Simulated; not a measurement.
Reactions of AsBH$_{4}$, SMILES `B[AsH2]`.

Gas-phase electronic energies from the program, PBE0-D4/def2-TZVP geometries. CCSD(T)/CBS adds triple-zeta CCSD(T) − MP2 to the extrapolated MP2 energy (def2 sets, frozen cores). This one scheme is used for every species. def2 core potentials past Kr. For As, Ge, Sn outer-core shells are correlated without core-valence functions, which leaves a few kJ/mol of doubt a bond. Scalar relativity is left out up to krypton. One conformer a species, not always the lowest. Close contacts that the SMILES don't draw, and that count in the energies: S···B 2.17 Å in `BC=S`.

```csv
reaction,MP2/CBS(def2) (eV)
`B[AsH2]` + `F[CH2][SnH2][SiH3]` → `[BH2][SnH2][CH2]F` + `[SiH3][AsH2]`,0.38
`B[AsH2]` + `[F][Zn][CH2][SiH3]` → `[SiH3]CB[AsH2]` + `[F][ZnH]`,-0.23
`B[AsH2]` + `[SiH3]CBS` → `BCBS` + `[SiH3][AsH2]`,-0.12
`B[AsH2]` + `S[S][GeH3]` → `[GeH3][S]S[AsH2]` + BH₃,0.00
`B[AsH2]` + `C[SiH]([SiH3])C=S` → `C[SiH]([SiH3])[AsH2]` + `BC=S`,-0.40
`B[AsH2]` + `CNC(N)[SiH3]` → `NC([SiH3])[AsH2]` + `BNC`,-1.72
`B[AsH2]` + `C[Si](O)(O)O` → `BO[Si](C)(O)O` + arsine,-1.13
`B[AsH2]` + `F[SiH](Cl)O[SiH3]` → `B[Si](F)(Cl)O[SiH3]` + arsine,0.59
`B[AsH2]` + `CN[SiH2]F` → `BN(C)[SiH2]F` + arsine,-1.17
`B[AsH2]` + `CN(C)[SiH3]` → `CN([SiH3])[AsH2]` + `BC`,-0.24
```

Q: Give the CCSD(T)/CBS values in the same order. (Estimate.)

A: the program gave: 0.37, -0.25, -0.13, 0.07, -0.36, -1.65, -1.15, 0.51, -1.17, -0.20 eV.

Largest T1 diagnostic: 0.021, for `BC=S`.

Wall-clock times of runs on species here (3 to 15 atoms): PBE0-D4/def2-TZVP relaxation (28 runs), 1.4 s to 5.3 min each on 2 to 4 threads, plus one NVIDIA H100 GPU for one of the runs; PBE0-D4/def2-TZVP vibrational analysis (17 runs), 3.5 s to 5.5 min each on 2 to 4 threads. They ran on various AMD EPYC, Arm Neoverse and Intel Xeon processors (where recorded). Some hosts and some GPUs were shared, and the program was a development build.
